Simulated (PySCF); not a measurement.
In(H)(OH)2(NH3) (H6InNO2), SMILES N.[OH][InH][OH] (of its parts, which are bonded in the computed structure), neutral, multiplicity 1.

The structure is a stationary point at PBE-D3(BJ)/def2-SVP. The structure was generated by enumeration; whether it is a known compound was not checked. The def2 effective core potentials stand for the cores of In; spin–orbit coupling is left out. One conformer was computed; it need not be the lowest.

Computed with PySCF with PBE-D3(BJ)/def2-SVP.

Frequencies are harmonic and unscaled.

Computed harmonic wavenumbers and intensities:
```tsv
mode	ν (cm⁻¹)	IR (km/mol)	moving atoms (share of kinetic energy)
1	68	6.7	O 49 %, N 26 %, H 19 %
2	126	33.8	O 67 %, H 21 %
3	138	38.2	O 52 %, H 19 %, N 17 %, In 13 %
4	195	27.1	H 95 %
5	216	37.5	H 87 %
6	258	5.9	H 81 %, N 9 %
7	306	54.3	N 54 %, H 30 %, In 12 %
8	411	65.0	H 94 %
9	423	48.7	H 91 %
10	530	54.3	H 83 %, N 11 %
11	532	52.0	O 81 %, In 10 %
12	551	47.0	O 83 %, In 12 %
13	626	99.1	H 81 %, N 16 %
14	765	64.0	H 93 %
15	777	86.9	H 92 %
16	1058	190.0	H 84 %, N 16 %
17	1535	15.9	H 95 %
18	1597	12.6	H 95 %
19	1745	162.6	H 99 %
20	3264	68.9	H 96 %
21	3466	44.9	H 94 %
22	3539	30.0	H 92 %, N 8 %
23	3721	18.2	H 94 %
24	3726	23.7	H 94 %
```
